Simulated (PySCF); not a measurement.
Species: Cu(AsMe3)(OH), C3H10AsCuO (singlet state).
Structure used (PBE0-D3(BJ)/def2-SVP), in Å, numbered top down from 1:
```
atom  x, y, z in Å
Cu1    0.0267   -0.0175   -2.3294
As2   -0.0334    0.0286   -0.0754
C3    -1.1469   -1.2914    0.8165
C4     1.6590   -0.2308    0.8440
C5    -0.6622    1.6702    0.7527
H6    -1.0905   -1.1788    1.9089
H7    -0.8106   -2.2982    0.5316
H8    -2.1869   -1.1666    0.4859
H9     2.0789   -1.2050    0.5576
H10    2.3614    0.5539    0.5308
H11    1.5245   -0.1927    1.9346
H12   -0.0130    2.5010    0.4427
H13   -1.6842    1.8806    0.4082
H14   -0.6529    1.5848    1.8490
O15    0.0335    0.0230   -4.1151
H16    0.5624   -0.6949   -4.4761
```

Method: TDDFT CAM-B3LYP/def2-SVPD, vertical, gas phase, core orbitals frozen in the response in PySCF. Relativistic effects, spin–orbit coupling among them, are left out although an element past zinc is present.

Transition dipole moments from the ground state, in atomic units and in the frame of the coordinates above (overall signs are arbitrary), for the states with f of 0.002 or more among the lowest 7:

| state | E (eV) | μx | μy | μz |
| --- | --- | --- | --- | --- |
| S1 | 4.637 | -0.138 | -0.068 | -0.002 |
| S2 | 4.869 | 0.324 | -0.419 | -0.132 |
| S3 | 4.934 | -0.200 | -0.116 | 0.008 |
| S4 | 5.037 | 0.114 | -0.250 | 0.474 |
| S5 | 5.072 | -0.570 | -0.401 | -0.032 |
| S6 | 5.385 | 0.121 | -0.228 | -0.067 |
| S7 | 5.609 | -0.088 | -0.108 | 0.012 |

What oscillator strength does each state have?

f = (2/3) ΔE |μ|² with ΔE in hartree (27.2114 eV).

```tsv
state	|μ|² (au)	|μ| (D)	f
S1	0.024	0.39	0.003
S2	0.298	1.39	0.036
S3	0.054	0.59	0.006
S4	0.300	1.39	0.037
S5	0.487	1.77	0.060
S6	0.071	0.68	0.009
S7	0.020	0.36	0.003
```

Which bond between heavy atoms lies closest to the direction of the S5 transition dipole?

As2–C3, at 33° from it; next As2–C4 at 49°.

What angle do the transition dipoles of S2 and S5 make?

|cos θ| = |μa·μb| / (|μa| |μb|) = 0.03, so θ ≈ 88° (taken between 0 and 90°, since the signs are arbitrary).

How is the summed strength of these states shared among x, y and z?

(2/3) Σ ΔE μα² gives 0.064 for x, 0.059 for y and 0.031 for z, 0.154 in all.

Time and hardware: the TDDFT CAM-B3LYP/def2-SVPD run behind this (16 atoms in its input) took 93 s of wall time on one thread of Intel Xeon Platinum 8375C, with a peak memory of 1.3 GiB. The host was shared with other jobs.
